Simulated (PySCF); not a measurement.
Rows and methods have been separated. Pair them.

Compound: Ga(NCMe)Me3, C5H12GaN.
Geometry (PBE0-D3(BJ)/def2-SVP, Å), atoms numbered from 1 in this order:
```
atom  x, y, z in Å
Ga1    0.006    0.007   -1.164
N2     0.028   -0.012    1.042
C3     0.013   -0.020    2.195
C4    -0.008   -0.031    3.643
H5     0.472    0.878    4.030
H6     0.532   -0.911    4.019
H7    -1.047   -0.067    4.000
C8     1.975    0.017   -1.447
H9     2.202   -0.026   -2.525
H10    2.465   -0.851   -0.978
H11    2.445    0.932   -1.052
C12   -0.992    1.712   -1.398
H13   -1.084    1.953   -2.471
H14   -0.478    2.561   -0.918
H15   -2.014    1.653   -0.990
C16   -0.991   -1.695   -1.425
H17   -1.983   -1.664   -0.947
H18   -0.445   -2.567   -1.029
H19   -1.156   -1.875   -2.501
```

The closed-shell ground state was solved 3 times with PySCF (density fitting, gas phase), always in the pcSseg-1 (pcSseg-2 on Ga) basis (225 functions), with these functionals: B3LYP, PBE and PBE0. Relativistic effects, spin–orbit coupling among them, are left out although an element past zinc is present.

```json
{"row": "P", "total energy (Eh)": "-2176.8075", "HOMO (eV)": "-6.52", "LUMO (eV)": "-0.28", "dipole (D)": "7.10"}
{"row": "Q", "total energy (Eh)": "-2177.4458", "HOMO (eV)": "-6.29", "LUMO (eV)": "-0.56", "dipole (D)": "7.07"}
{"row": "R", "total energy (Eh)": "-2176.7451", "HOMO (eV)": "-5.32", "LUMO (eV)": "-1.35", "dipole (D)": "6.88"}
```

Q: Which functional belongs to which row?

A: P = PBE0, Q = B3LYP, R = PBE. By rising HOMO–LUMO gap: PBE (GGA) 3.97 eV; B3LYP (global hybrid, 20 % exact exchange) 5.73 eV; PBE0 (global hybrid, 25 % exact exchange) 6.24 eV. Total energies of different functionals aren't bounds to one another; each is stationary for its own functional.

Wall times with 19 atoms in the input: B3LYP/pcSseg-1 Ga:pcSseg-2 NMR shielding, 41 s; PBE/pcSseg-1 Ga:pcSseg-2 NMR shielding, 48 s; PBE0/pcSseg-1 Ga:pcSseg-2 NMR shielding, 51 s. They ran on one thread of Arm Neoverse V2. This isn't a like-for-like benchmark. The hosts were shared with other jobs, which can slow a run.
